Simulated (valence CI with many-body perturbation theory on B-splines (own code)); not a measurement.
## E1 line list for Th77+

Method: configuration interaction combined with many-body perturbation theory (CI+MBPT): three valence electrons over a frozen Dirac-Fock core [Ne], a basis of 11 s, 11 p, 9 d, 7 f, 5 g, 2 h, 1 i functions for each j, with the one-electron correlation potential Σ1 (screened to all orders), the two-electron term Σ2, the three-electron term Σ3, Breit, model QED; selected single and double excitations, second order for the rest (own B-spline code, finite nucleus).

The last digits are not significant, and no measured levels were compared; by estimate large intervals hold to a few tenths of a per cent, small ones and those within an open d or f shell to about a per cent.

Lines 1 to 50 of 258 in falling wavelength, among levels below 219.27 Ry, chosen from the strongest by gf and those to the six lowest levels. Wavelengths and rates use the calculated energies. Electric multipoles are in the length gauge, E1 and E2 with the static RPA response of the core. Weak lines are less certain than strong ones. Lines between different terms over intervals too small for the method are left out, as are lines whose strength nearly cancels. The highest levels of a list are the least certain.

Levels are named by their leading jj configuration (3d3/2^4 stands for four electrons in 3d with j = 3/2), which in mixed levels can hold well under half, so a name can repeat and another be missing. Letters in brackets count levels of one name in rising energy.

```
λ vac (Å)                          Upper                          Lower   A (s⁻¹)  S (a.u.) with core polarisation  S without
    64.45     (3s 3p1/2 3p3/2) J=3/2 [a]             (3s^2 3p3/2) J=3/2  3.32e+09                         1.76e-03   1.78e-03
    62.37  (3p1/2 3p3/2 3d5/2) J=7/2 [b]     (3s 3p3/2 3d5/2) J=5/2 [b]  1.40e+10                         1.34e-02   1.36e-02
    61.36      (3p1/2 3p3/2 3d5/2) J=9/2     (3s 3p3/2 3d5/2) J=7/2 [b]  1.57e+10                         1.80e-02   1.82e-02
    57.26         (3s 3p1/2 3p3/2) J=5/2             (3s^2 3p3/2) J=3/2  2.61e+10                         1.45e-02   1.47e-02
    57.08         (3s 3p1/2 3d5/2) J=7/2             (3s^2 3d5/2) J=5/2  4.00e+10                         2.93e-02   2.97e-02
    56.49     (3s 3p1/2 3d3/2) J=3/2 [a]     (3s 3p1/2 3p3/2) J=3/2 [b]  2.91e+07                         1.03e-05   1.03e-05
    54.23      (3p1/2 3p3/2 3d5/2) J=9/2     (3s 3p3/2 3d5/2) J=7/2 [a]  1.78e+10                         1.40e-02   1.42e-02
    53.90     (3s 3p1/2 3d5/2) J=5/2 [b]             (3s^2 3d5/2) J=5/2  3.13e+10                         1.45e-02   1.47e-02
    53.80          (3p1/2 3d3/2^2) J=3/2             (3s 3d3/2^2) J=5/2  3.88e+10                         1.19e-02   1.21e-02
    53.79     (3s 3d3/2 3d5/2) J=7/2 [a]     (3s 3p3/2 3d5/2) J=5/2 [b]  1.87e+10                         1.15e-02   1.16e-02
    53.67      (3p1/2 3p3/2 3d3/2) J=7/2     (3s 3p3/2 3d3/2) J=5/2 [a]  2.02e+10                         1.23e-02   1.25e-02
    53.22      (3p1/2 3p3/2 3d3/2) J=7/2         (3s 3p3/2 3d3/2) J=7/2  3.02e+10                         1.80e-02   1.82e-02
    53.10             (3s 3p1/2^2) J=1/2             (3s^2 3p1/2) J=1/2  6.87e+10                         1.02e-02   1.03e-02
    53.05  (3p1/2 3p3/2 3d5/2) J=5/2 [a]     (3s 3p3/2 3d5/2) J=3/2 [a]  4.22e+10                         1.86e-02   1.89e-02
    52.89         (3s 3p1/2 3d5/2) J=3/2             (3s^2 3d5/2) J=5/2  4.39e+10                         1.28e-02   1.30e-02
    51.83     (3s 3p1/2 3p3/2) J=3/2 [b]             (3s^2 3p3/2) J=3/2  4.44e+10                         1.22e-02   1.24e-02
    51.70  (3p1/2 3p3/2 3d5/2) J=3/2 [b]         (3s 3p3/2 3d5/2) J=1/2  4.73e+10                         1.29e-02   1.31e-02
    51.68          (3p1/2^2 3p3/2) J=3/2     (3s 3p1/2 3p3/2) J=3/2 [b]  6.03e+10                         1.64e-02   1.67e-02
    51.40          (3p1/2^2 3d5/2) J=5/2         (3s 3p1/2 3d5/2) J=3/2  5.75e+10                         2.31e-02   2.34e-02
    51.20     (3s 3p1/2 3d3/2) J=3/2 [a]         (3s 3p1/2 3p3/2) J=5/2  1.30e+10                         3.45e-03   3.50e-03
    50.54  (3p1/2 3p3/2 3d5/2) J=3/2 [a]     (3s 3p3/2 3d5/2) J=5/2 [a]  6.80e+10                         1.73e-02   1.76e-02
    50.48          (3p1/2^2 3d5/2) J=5/2     (3s 3p1/2 3d5/2) J=5/2 [b]  5.83e+10                         2.22e-02   2.25e-02
    50.20         (3s 3p1/2 3d3/2) J=5/2     (3s 3p1/2 3p3/2) J=3/2 [b]  1.73e+10                         6.49e-03   6.58e-03
    49.97          (3p1/2 3p3/2^2) J=5/2             (3s 3p3/2^2) J=5/2  4.20e+10                         1.55e-02   1.57e-02
    49.73  (3p1/2 3p3/2 3d5/2) J=5/2 [a]     (3s 3p3/2 3d5/2) J=5/2 [a]  4.17e+10                         1.52e-02   1.54e-02
    49.14  (3p1/2 3p3/2 3d5/2) J=7/2 [b]     (3s 3p3/2 3d5/2) J=7/2 [a]  3.71e+10                         1.74e-02   1.76e-02
    49.08  (3p1/2 3p3/2 3d3/2) J=5/2 [a]          (3p1/2 3p3/2^2) J=5/2  4.92e+10                         1.72e-02   1.74e-02
    48.50         (3s 3p1/2 3p3/2) J=1/2             (3s^2 3p3/2) J=3/2  5.34e+10                         6.01e-03   6.09e-03
    48.22          (3p1/2^2 3d3/2) J=3/2         (3s 3p1/2 3d3/2) J=5/2  1.19e+11                         2.63e-02   2.66e-02
    48.17  (3p1/2 3p3/2 3d5/2) J=5/2 [b]     (3s 3p3/2 3d5/2) J=7/2 [a]  5.87e+10                         1.94e-02   1.97e-02
    47.98          (3p1/2^2 3d5/2) J=5/2         (3s 3p1/2 3d5/2) J=7/2  1.09e+11                         3.56e-02   3.60e-02
    47.91          (3p1/2 3p3/2^2) J=3/2             (3s 3p3/2^2) J=5/2  8.96e+10                         1.95e-02   1.97e-02
    47.85  (3p1/2 3p3/2 3d5/2) J=7/2 [a]         (3s 3p3/2 3d5/2) J=9/2  8.36e+10                         3.62e-02   3.66e-02
    47.34  (3p1/2 3p3/2 3d3/2) J=5/2 [b]         (3s 3p3/2 3d3/2) J=7/2  9.15e+10                         2.87e-02   2.91e-02
    47.21          (3p1/2^2 3p3/2) J=3/2         (3s 3p1/2 3p3/2) J=5/2  9.71e+10                         2.02e-02   2.04e-02
    46.93          (3p1/2^2 3d3/2) J=3/2          (3p1/2^2 3p3/2) J=3/2  8.02e+10                         1.64e-02   1.66e-02
    46.55     (3s 3p1/2 3d3/2) J=3/2 [a]     (3s 3p1/2 3p3/2) J=3/2 [a]  2.20e+10                         4.39e-03   4.44e-03
    46.51      (3p1/2 3p3/2 3d5/2) J=9/2         (3s 3p3/2 3d5/2) J=9/2  5.88e+10                         2.92e-02   2.96e-02
    45.97         (3s 3p1/2 3d3/2) J=5/2         (3s 3p1/2 3p3/2) J=5/2  1.56e+10                         4.50e-03   4.55e-03
    45.80          (3p1/2 3d3/2^2) J=5/2  (3p1/2 3p3/2 3d3/2) J=5/2 [a]  3.09e+10                         8.80e-03   8.91e-03
    44.66          (3p1/2 3d3/2^2) J=3/2  (3p1/2 3p3/2 3d3/2) J=5/2 [b]  5.88e+10                         1.03e-02   1.05e-02
    43.85         (3s 3p1/2 3d3/2) J=1/2     (3s 3p1/2 3p3/2) J=3/2 [b]  2.87e+09                         2.39e-04   2.43e-04
    43.23          (3p1/2^2 3p3/2) J=3/2     (3s 3p1/2 3p3/2) J=3/2 [a]  1.10e+10                         1.75e-03   1.78e-03
    42.19         (3s 3p1/2 3d3/2) J=5/2     (3s 3p1/2 3p3/2) J=3/2 [a]  1.25e+06                         2.78e-07   2.62e-07
    41.78     (3s 3p1/2 3d3/2) J=3/2 [b]     (3s 3p1/2 3p3/2) J=3/2 [b]  3.27e+09                         4.70e-04   4.75e-04
    38.81     (3s 3p1/2 3d3/2) J=3/2 [b]         (3s 3p1/2 3p3/2) J=5/2  1.39e+10                         1.61e-03   1.63e-03
    37.61         (3s 3p1/2 3d3/2) J=1/2     (3s 3p1/2 3p3/2) J=3/2 [a]  8.95e+09                         4.70e-04   4.76e-04
    36.08     (3s 3p1/2 3d3/2) J=3/2 [b]     (3s 3p1/2 3p3/2) J=3/2 [a]  1.05e+09                         9.71e-05   9.74e-05
    28.06     (3s 3p3/2 3d5/2) J=3/2 [a]             (3s 3p3/2^2) J=3/2  2.32e+11                         1.01e-02   1.02e-02
    27.59     (3s 3p1/2 3d5/2) J=5/2 [a]     (3s 3p1/2 3p3/2) J=3/2 [b]  2.14e+09                         1.33e-04   1.34e-04
```

Cost: the run behind this took 83 s on one thread of Arm Neoverse V2. The host was shared with other jobs, which can slow a run.
